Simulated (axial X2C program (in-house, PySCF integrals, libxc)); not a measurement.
**Potential curves of NaHs⁺, 2c**

Calculated with an in-house relativistic program for diatomic molecules. Two-component (2c) means X2C with spin–orbit coupling and atomic mean-field two-electron Coulomb and Gaunt terms. Basis: Hs dyall-v2z [12s14p11d8f], Na dyall-v2z [8s7p2d] (cores contracted in-house); Gaussian nuclei, density fitting, unrestricted open shells. Masses: Hs 270 u (mass number), Na 22.990 u.

State: Ω = 3 (⟨Sz⟩ = 1.29, ⟨Lz⟩ = 1.71 at BLYP). Energies in cm⁻¹ from the fragments at the same level (Hs + Na+). Fits are polynomials in 1 − R0/R over 0.85 to 1.23 times the lowest point R0.

| R (Å) | BLYP | PBE0 |
| --- | --- | --- |
| 2.7188 | -1752 | -1667 |
| 2.8438 | -2668 | -2483 |
| 2.9375 | -3067 | -2815 |
| 3.0312 | -3288 | -2973 |
| 3.1250 | -3371 | -3001 |
| 3.2344 | -3358 | -2926 |
| 3.3438 | -3253 | -2766 |
| 3.4844 | -3043 | -2491 |
| 3.6562 | -2728 | -2104 |
| 3.9062 | -2251 | -1536 |

Occupations by symmetry block were frozen at the best pattern of an incomplete PBE0 search. Dissociation energies refer to the lowest single-determinant-based atoms at the same level and basis. Density functionals use the spin component along the axis (collinear). Without a current term, density functionals place determinants with orbital angular momentum somewhat too high. With several unpaired electrons one determinant need not be a pure state. Open-shell Ω = 0 determinants with evenly filled partner blocks cannot be reached by this program, so the Ω shown need not be the lowest component. The lowest spin-free determinant has another configuration (M_S = 2, Λ = 0), so the order of states is uncertain and this need not be the ground state.

Fit the BLYP curve near its minimum: give the equilibrium distance, the harmonic wavenumber and the well depth.

At BLYP, 2c: Re = 3.162 Å, ωe ≈ 122 cm⁻¹, De = 0.42 eV to Hs + Na+; Be follows as 0.0796 cm⁻¹.

Fit the PBE0 curve near its minimum: give the equilibrium distance, the harmonic wavenumber and the well depth.

At PBE0, 2c: Re = 3.104 Å, ωe ≈ 132 cm⁻¹, De = 0.37 eV to Hs + Na+; Be follows as 0.0826 cm⁻¹.

Cost: of two timed runs behind this (inputs of 2 atoms), the shorter took 5.8 s of wall time and the longer 21 s, on one thread of Arm Neoverse N1. The hosts were shared, so the times are rough.
